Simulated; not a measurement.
The astatine anion At-, [Rn], held by a Watson sphere: a shell of charge +1.03 at radius R that stands for the Madelung well of a crystal (potential energy -1.03/R inside, -1.03/r outside, in hartree with lengths in bohr). Calculated with a radial shooting solver on a logarithmic mesh with Libxc functionals: scalar-relativistic Kohn-Sham, PBE, spin-polarised, spherical densities, finite nucleus; Fermi nuclear charge, rms radius of each element as measured or else 0.836 A^(1/3) + 0.57 fm. Response by self-consistent Sternheimer equations with the Hartree and adiabatic LDA kernel, the relativistic mass of each level held fixed and spin-orbit coupling left out. The sphere does not respond.

[
 {"R (bohr)": "3.12", "e(5d) (eV)": "-38.914", "e(6s) (eV)": "-19.194", "e(6p) (eV)": "-7.021", "<r> 6p (bohr)": "2.690", "sum of <r^2> (bohr^2)": "86.80", "X-ray form factor at sin(theta)/lambda = 0.1 1/angstrom": "80.668", "alpha (bohr^3)": "49.12"},
 {"R (bohr)": "3.23", "e(5d) (eV)": "-38.816", "e(6s) (eV)": "-19.064", "e(6p) (eV)": "-6.915", "<r> 6p (bohr)": "2.703", "sum of <r^2> (bohr^2)": "87.32", "X-ray form factor at sin(theta)/lambda = 0.1 1/angstrom": "80.649", "alpha (bohr^3)": "50.52"},
 {"R (bohr)": "4.64", "e(5d) (eV)": "-37.655", "e(6s) (eV)": "-17.665", "e(6p) (eV)": "-5.580", "<r> 6p (bohr)": "2.810", "sum of <r^2> (bohr^2)": "92.19", "X-ray form factor at sin(theta)/lambda = 0.1 1/angstrom": "80.503", "alpha (bohr^3)": "68.68"},
 {"R (bohr)": "5.97", "e(5d) (eV)": "-36.722", "e(6s) (eV)": "-16.679", "e(6p) (eV)": "-4.573", "<r> 6p (bohr)": "2.852", "sum of <r^2> (bohr^2)": "94.45", "X-ray form factor at sin(theta)/lambda = 0.1 1/angstrom": "80.457", "alpha (bohr^3)": "82.46"},
 {"R (bohr)": "6.28", "e(5d) (eV)": "-36.536", "e(6s) (eV)": "-16.488", "e(6p) (eV)": "-4.377", "<r> 6p (bohr)": "2.857", "sum of <r^2> (bohr^2)": "94.77", "X-ray form factor at sin(theta)/lambda = 0.1 1/angstrom": "80.452", "alpha (bohr^3)": "85.01"}
]

Time and hardware: 5 timed runs behind this needed 0.35 to 0.37 s of wall time each (median 0.36 s), on one thread (processor not recorded).
